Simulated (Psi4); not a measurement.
HS (SMILES [SH-]), charge -1, singlet, geometry from GFN2-xTB (a gas-phase anion).

Input for Psi4:
```
memory 2 GB

molecule {
-1 1
  S    -0.00000000   -0.00000000   -0.07863597
  H     0.00000000    0.00000000    1.25817552
}

set basis def2-svp

energy('mp2')
print_variables()
```

### Question
Estimate the total energy that MP2/def2-SVP (Psi4 1.11) returns for this input.

### Answer
-398.1094 Eh

### Question
Predict the MP2 correlation energy from MP2/def2-SVP.

### Answer
-0.1408 Eh

SH⁻ is a bound anion, but def2-SVP has no diffuse functions, which anions need for accurate energies.
